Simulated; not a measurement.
Results of a calculation; reference values are marked as such.
Isoelectronic series with 2 electrons, all held in the configuration [He], which need not be the ground one along the series. Code: a radial shooting solver on a logarithmic mesh with Libxc functionals. Model: scalar-relativistic Kohn-Sham, BLYP, spin-polarised, spherical densities, finite nucleus; Fermi nuclear charge, rms radius of each element as measured or else 0.836 A^(1/3) + 0.57 fm. Total energies (hartree) and mean radii <r> (bohr):

| ion | E (hartree) | 1s |
|---|---|---|
| K17+ | -350.86713 | 0.08014 |
| Co25+ | -719.13620 | 0.05567 |
| Br33+ | -1223.24703 | 0.04241 |
| Tc41+ | -1868.96567 | 0.03404 |
| Sb49+ | -2664.14593 | 0.02824 |
| Pr57+ | -3619.2568 | 0.02396 |
| Ho65+ | -4748.1069 | 0.02063 |
| Re73+ | -6069.1263 | 0.01795 |
| Bi81+ | -7606.9880 | 0.01572 |
| Pa89+ | -9395.3336 | 0.01381 |
| Es97+ | -11481.4339 | 0.01214 |
| Bh105+ | -13933.4314 | 0.01064 |

Timing: 12 timed runs behind this needed 0.04 to 0.05 s of wall time each (median 0.04 s), on one thread (processor not recorded).
